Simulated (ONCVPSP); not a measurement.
# What one change does to a pseudopotential (Th (Z = 90), ONCV)

```
Element                 : Th (Z = 90)
Generator               : ONCVPSP 4.0.1
Type                    : optimised norm-conserving Vanderbilt (ONCV)
Functional              : Wu-Cohen
Relativity              : scalar-relativistic
Frozen core             : [Xe] 4f14 5d10
Valence charge          : 12
Reference configuration : 6s2 6p6 6d2 7s1.5 7p0.5
Partial waves           : 6s+7s: rc 2.25 bohr, ncon 4, nbas 8, qcut 4.5 1/bohr, 2 projectors; 6p+7p: rc 3.30 bohr, ncon 4, nbas 7, qcut 4.4 1/bohr, 2 projectors; 6d: rc 4.00 bohr, ncon 3, nbas 8, qcut 4.5 1/bohr, 2 projectors, debl 1.3 Ha; f scattering state at 0.22 Ha: rc 3.45 bohr, ncon 5, nbas 9, qcut 3.7 1/bohr, 2 projectors, debl 2.7 Ha
Local potential         : polynomial inside 1.75 bohr (lpopt 1, dvloc0 -1 Ha)
Core correction         : Teter function, fcfact 1.75, rcfact 1.15
```

In the f channel the program set the typed energies aside and used -0.164, 2.536 Ha.

All-electron outer shells of the reference configuration (Wu-Cohen, scalar-relativistic, ld1.x):

```json
{"shell": "5d", "level (eV)": "-91.53", "outermost node (bohr)": "0.44", "outermost maximum (bohr)": "0.83"}
{"shell": "6s", "level (eV)": "-46.61", "outermost node (bohr)": "0.81", "outermost maximum (bohr)": "1.40"}
{"shell": "6p", "level (eV)": "-24.00", "outermost node (bohr)": "0.92", "outermost maximum (bohr)": "1.67"}
{"shell": "7s", "level (eV)": "-4.88", "outermost node (bohr)": "1.82", "outermost maximum (bohr)": "3.49"}
{"shell": "6d", "level (eV)": "-3.63", "outermost node (bohr)": "1.13", "outermost maximum (bohr)": "2.43"}
{"shell": "7p", "level (eV)": "-1.54", "outermost node (bohr)": "2.26", "outermost maximum (bohr)": "4.77"}
```

Change: core correction Teter function, fcfact 1.75, rcfact 1.76.

Cutoffs: the cutoffs (Ha) at which the residual kinetic energy of the hardest occupied pseudo-wave falls to 1 and 0.1 mHa per electron; they do not see the model core or the augmentation charge, which bear on the density cutoff. Errors are all-electron minus pseudo energies relative to the spin-unpolarised reference configuration.

Q: What does the change do?

A: The potential gets neither clearly harder nor softer (8.7 Ha and 13 Ha → 8.7 Ha and 13 Ha); of the 4 tests that both files solve, the error grows in 1 and shrinks in 2 by more than 15 % and 0.3 meV (median size 2.2 → 2.8 meV); neither file shows a bound ghost. A model core, the more so a compact one, raises the density cutoff, which this test does not measure.

| quantity | base | changed |
| --- | --- | --- |
| cutoff, loose | 8.7 Ha | 8.7 Ha |
| cutoff, tight | 13 Ha | 13 Ha |
| bound ghosts | none | none |
| GHOST(+) flags under 300 eV | s at 57.9 eV | s at 57.9 eV |
| error for 6s2 6p6 6d2 7s2 7p0, meV [ΔE -1.65 eV] | 0.0 | +0.2 |
| error for 6s2 6p6 6d2 7s1 7p0, meV [ΔE 5.29 eV] | -2.7 | -1.9 |
| error for 6s2 6p6 6d2 7s0 7p0, meV [ΔE 17.47 eV] | -12 | -3.8 |
| error for 6s2 6p6 6d1 7s2 7p1, meV [ΔE 0.67 eV] | -1.7 | -7.9 |
| s: phases at 2.29 bohr within 0.05 rad from the reference energy up to (Ha; the scan ends near 5) | 1.9 | 1.9 |
| p: phases at 3.35 bohr within 0.05 rad from the reference energy up to (Ha; the scan ends near 5) | 1.9 | 1.9 |
| d: phases at 4.06 bohr within 0.05 rad from the reference energy up to (Ha; the scan ends near 5) | 2.2 | 2.2 |
| f: phases at 3.49 bohr within 0.05 rad from the reference energy up to (Ha; the scan ends near 5) | 0.0 | 0.0 |
| rms error of d²Exc/dni dnj with the model core, mHa | 2.14 | 0.60 |

Base: The cutoffs count occupied waves only; projector 2 of the f channel, the hardest unoccupied one, needs 36 Ha at the loose tolerance. Changed file: The cutoffs count occupied waves only; projector 2 of the f channel, the hardest unoccupied one, needs 36 Ha at the loose tolerance.

Two timed runs behind this took 8.5 s of wall time each, on one thread (processor not recorded).
